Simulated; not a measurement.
Isolated molecules relaxed with PBE0-D4/def2-TZVP; ΔE leaves out vibrations. CBS: MP2 limit from def2 TZ/QZ plus the TZ coupled-cluster correction, frozen cores. DFT in def2-TZVPP. B3LYP here is the variant with VWN-RPA as its local correlation; programs differ in this. Each species was taken in one conformer, which may not be the lowest.

`C=N[SiH2][AlH][SiH3]` + `O[SiH2]O` → `C=N[SiH2][SiH2]O` + `[OH][AlH][SiH3]`  (redistribution)

| level | ΔE (eV) |
| --- | --- |
| PBE-D4 | -0.24 |
| ωB97X-V | -0.23 |
| B3LYP | -0.23 |
| MP2/CBS(def2) | -0.23 |

Task: What does CCSD(T)/CBS give? (Estimate.)

Result: the program gave: -0.20 eV. The listed levels differ from it by -0.04, -0.03, -0.03, -0.03 eV.

Largest T1 diagnostic among the species: 0.014.

In def2-TZVPP, CCSD(T) changes the Hartree–Fock value by −0.09 eV (the triples alone add −0.01 eV) and MP2 changes it by −0.11 eV. From PBE to PBE0 (25 % exact exchange), in def2-TZVPP and without D4, ΔE moves by +0.04 eV.

CCSD(T)/CBS has its own doubt, a few kJ/mol and more with outer-core shells, so smaller differences from it don't rank the levels.

Wall-clock times of runs on species here (7 to 13 atoms): PBE-D4/def2-TZVPP single point (4 runs), 0.95 to 3.8 s each; CCSD(T)/def2-TZVPP single point (4 runs), 11 s to 4.3 min each. They ran on 2 to 4 threads of Arm Neoverse V1. The hosts were shared, and the program was a development build.
